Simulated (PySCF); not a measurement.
**Magnetic susceptibility: SMILES OCC1=C[C@@H]2[C@@H]3[C@H]1[C@H]23, C$_{7}$H$_{8}$O**

Geometry:
```csv
atom,x (Å),y (Å),z (Å)
O1,-2.785,0.164,-0.084
C2,-1.835,-0.742,-0.610
C3,-0.430,-0.311,-0.357
C4,0.576,-0.064,-1.197
C5,1.721,0.356,-0.343
C6,1.603,-0.329,1.004
C7,0.120,-0.023,1.004
C8,1.177,1.056,0.888
H9,-2.592,1.043,-0.429
H10,-2.037,-1.691,-0.102
H11,-1.991,-0.883,-1.690
H12,0.610,-0.146,-2.266
H13,2.681,0.616,-0.762
H14,2.269,-0.872,1.641
H15,-0.486,-0.134,1.890
H16,1.393,1.969,1.402
```

Theory: GIAO B97-2/pcSseg-1 magnetisability, rotational g tensor and spin-rotation constants, non-relativistic, gas phase in PySCF 2.14.0. Geometry: GFN2-xTB.

Question: What are the magnetisability and the molar susceptibility?

Answer: Isotropic -1223 × 10⁻³⁰ J/T², or -73.6 × 10⁻⁶ cm³/mol; principal values -1263, -1241, -1164 × 10⁻³⁰ J/T², anisotropy 90 × 10⁻³⁰ J/T² (root of half the summed squared differences of the principal values). The susceptibility is in cgs units.

Question: Split it along the inertial axes a, b, c into diamagnetic and paramagnetic parts about the centre of mass, with the quadrupole moment.

Answer: 
| axis | χ (10⁻⁶ cm³/mol) | diamagnetic (10⁻⁶ cm³/mol) | paramagnetic (10⁻⁶ cm³/mol) | summed x² of all electrons (Å²) | quadrupole Θ (D Å) |
| --- | --- | --- | --- | --- | --- |
| a | -75.9 | -336.0 | 260.2 | 174.4 | -3.83 |
| b | -74.3 | -858.1 | 783.8 | 51.4 | +1.85 |
| c | -70.7 | -957.8 | 887.1 | 27.9 | +1.99 |

Anisotropies 2χaa − χbb − χcc = -6.7 and 2χbb − χaa − χcc = -2.0 × 10⁻⁶ cm³/mol. Θ is traceless in Buckingham's convention.

Question: And the rotational g tensor?

Answer: 
| axis | rotational constant (GHz) | g | nuclear part | electronic part |
| --- | --- | --- | --- | --- |
| a | 5.2234 | -0.0108 | 0.6277 | -0.6384 |
| b | 1.5597 | -0.0068 | 0.5675 | -0.5743 |
| c | 1.3860 | -0.0084 | 0.5691 | -0.5776 |

Asymmetric top; isotopes 12C, 1H, 16O; no vibrational averaging.

Cost: the PySCF run behind this (16 atoms in its input) took 21 s of wall time on one thread of Intel Xeon 6975P-C, with a peak memory of 0.8 GiB. The host was shared with other jobs.
